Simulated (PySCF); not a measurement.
Input of a run on `FC(F)(F)C1=C[SiH2]C=C1`: the job's settings, then the atoms in Å.
```
{"job": {"kind": "nmr", "xc": "PBE0", "basis": "pcSseg-1", "solvent": "acetone", "pop": true}, "charge": 0, "multiplicity": 1}
F      2.366947     0.041316     1.558721
C      2.066636     0.210294     0.265167
F      2.710331    -0.747831    -0.412468
F      2.564524     1.384101    -0.117310
C      0.584453     0.116811     0.045362
C     -0.161075     1.102362    -0.491944
Si    -1.929762     0.471657    -0.524309
C     -1.441447    -1.169926     0.236434
C     -0.110333    -1.131169     0.444635
H      0.277214     2.050692    -0.806178
H     -2.854806     1.285643     0.319951
H     -2.494772     0.366524    -1.902875
H     -2.044846    -2.041440     0.496750
H      0.464622    -1.953733     0.882632
```

Method: GIAO PBE0/pcSseg-1 NMR shielding, non-relativistic, IEF-PCM acetone (PySCF, density fitting); geometry PBE0-D3(BJ)/def2-SVP, gas phase, not relaxed in the solvent; ε = 20.49, cavity from Bondi-type radii × 1.2.

**Question.** Give the output.

**Answer.** 
```
coarse grid: 13416 points
cycle   1  E = -781.6355072748  dE =  1.424e+00  |g| = 9.011e-01  |ddm| = 3.584e+00
cycle   2  E = -781.4967587239  dE =  1.387e-01  |g| = 1.315e+00  |ddm| = 1.206e+00
cycle   3  E = -781.7774831787  dE = -2.807e-01  |g| = 9.480e-02  |ddm| = 7.548e-01
cycle   4  E = -781.7788373591  dE = -1.354e-03  |g| = 6.100e-02  |ddm| = 1.343e-01
cycle   5  E = -781.7797559550  dE = -9.186e-04  |g| = 1.240e-02  |ddm| = 5.650e-02
cycle   6  E = -781.7797872714  dE = -3.132e-05  |g| = 2.824e-03  |ddm| = 1.081e-02
cycle   7  E = -781.7797891413  dE = -1.870e-06  |g| = 4.585e-04  |ddm| = 2.995e-03
final grid: 129640 points
cycle   8  E = -781.8523474255  dE = -4.230e-05  |g| = 6.810e-03  |ddm| = 2.991e-02
cycle   9  E = -781.8523426699  dE =  4.756e-06  |g| = 8.700e-03  |ddm| = 1.262e-02
cycle  10  E = -781.8523582223  dE = -1.555e-05  |g| = 7.664e-04  |ddm| = 6.665e-03
cycle  11  E = -781.8523583114  dE = -8.907e-08  |g| = 3.185e-04  |ddm| = 6.910e-04
cycle  12  E = -781.8523583320  dE = -2.063e-08  |g| = 1.055e-04  |ddm| = 2.999e-04
cycle  13  E = -781.8523583345  dE = -2.447e-09  |g| = 2.907e-05  |ddm| = 1.094e-04
cycle  14  E = -781.8523583346  dE = -1.844e-10  |g| = 6.427e-06  |ddm| = 2.962e-05
converged SCF energy = -781.8523583346

GIAO shielding tensors (ppm)
atom      isotropic    diamagn.    paramagn.     s11        s22        s33       span
  0 F      257.769     473.774    -216.004    177.601    255.642    340.066    162.465
  1 C       57.713     242.127    -184.415     51.655     52.403     69.079     17.424
  2 F      257.557     473.685    -216.128    177.371    255.711    339.589    162.218
  3 F      272.073     472.655    -200.582    196.121    271.113    348.986    152.865
  4 C       26.488     267.326    -240.838    -86.157     49.420    116.200    202.357
  5 C       46.664     254.767    -208.103    -62.894     24.759    178.128    241.023
  6 Si     387.127     880.395    -493.268    310.335    400.438    450.609    140.274
  7 C       46.081     261.033    -214.952    -67.161     33.535    171.869    239.031
  8 C       29.499     251.752    -222.253    -93.891     41.455    140.934    234.825
  9 H       24.152      31.260      -7.108     21.598     22.993     27.864      6.265
 10 H       26.464      27.511      -1.047     23.448     24.185     31.758      8.309
 11 H       26.458      27.494      -1.035     23.426     24.186     31.762      8.336
 12 H       24.417      29.623      -5.206     23.496     23.961     25.794      2.299
 13 H       23.794      30.747      -6.953     21.604     21.767     28.012      6.408
```

The cycles run first on a coarse grid and then on the final one, and are numbered through; the first dE on the final grid is taken against the last density's energy on that grid. Atoms in this output count from 0. Energies include the polarisation term of the continuum.

**Question.** The same input without solvent ends at -781.848592 Eh. What does the continuum change?

**Answer.** The energy falls by 0.003766 Eh, 2.36 kcal/mol; the polarisation term alone is -2.58 kcal/mol. HOMO -7.43 → -7.27 eV, LUMO -2.12 → -1.95 eV, dipole 2.22 → 2.65 D. The SCF took 14 cycles in the solvent and 14 in the gas phase.

Time: 23 s of wall time; peak memory 1.0 GiB. Hardware: Arm Neoverse V2, one thread (shared host). This is the whole shielding run at PBE0/pcSseg-1 in acetone, SCF included.

Shape of the structure used: `[F:1][C:2]([F:3])([F:4])[C:5]1=[CH:6][SiH2:7][CH:8]=[CH:9]1`: F1–C2–C5–C6 121°.
